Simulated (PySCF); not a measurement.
Start geometry of 2-chlorobenzonitrile, `N#Cc1ccccc1Cl` from GFN2-xTB (Å):
```
atom  x, y, z in Å
N1     3.4341    1.0531   -0.1797
C2     2.3412    0.7144   -0.1213
C3     0.9847    0.3188   -0.0505
C4    -0.0160    1.2902    0.0072
C5    -1.3426    0.9133    0.0747
C6    -1.6820   -0.4316    0.0849
C7    -0.6996   -1.4057    0.0281
C8     0.6332   -1.0344   -0.0392
Cl9    1.8683   -2.2393   -0.1103
H10    0.2657    2.3326   -0.0027
H11   -2.1133    1.6671    0.1192
H12   -2.7191   -0.7257    0.1367
H13   -0.9591   -2.4524    0.0350
```

What comes out of this run: PBE0-D3(BJ)/def2-SVP geometry optimisation, gas phase (PySCF 2.14.0)?

```
atom  x, y, z in Å
N1     3.3020    1.3990   -0.0419
C2     2.2017    1.0380    0.0062
C3     0.8295    0.6392    0.0673
C4    -0.1790    1.6139    0.1152
C5    -1.5153    1.2401    0.1771
C6    -1.8583   -0.1121    0.1915
C7    -0.8711   -1.0924    0.1443
C8     0.4697   -0.7205    0.0824
Cl9    1.6895   -1.9339    0.0260
H10    0.1079    2.6667    0.1035
H11   -2.2922    2.0058    0.2150
H12   -2.9076   -0.4110    0.2408
H13   -1.1275   -2.1526    0.1553
```

The energy falls by 0.93 kcal/mol over 5 energy and gradient evaluations, the largest force component goes from 0.0325 to 2.1e-04 Eh/bohr, and the atoms move by 0.019 Å rms after alignment. The bond that changes most is C2–C3 (nitrile carbon to substituted aromatic carbon), which lengthens by 0.016 Å. Bonds longer at the end by more than 0.005 Å: 12 of 13; shorter: 1. Rotational constants go from 2016, 1396, 824.7 to 1976, 1386, 814.7 MHz. The orientation of the end geometry is arbitrary; only internal coordinates are fixed.

The run used 150 basis functions and 34 SCF cycles in all. On one thread of an Arm Neoverse N1 (shared host), this took 74 s wall.

No PBE0-D3(BJ)/def2-SVP frequencies stand behind this structure, so it isn't proved a minimum.
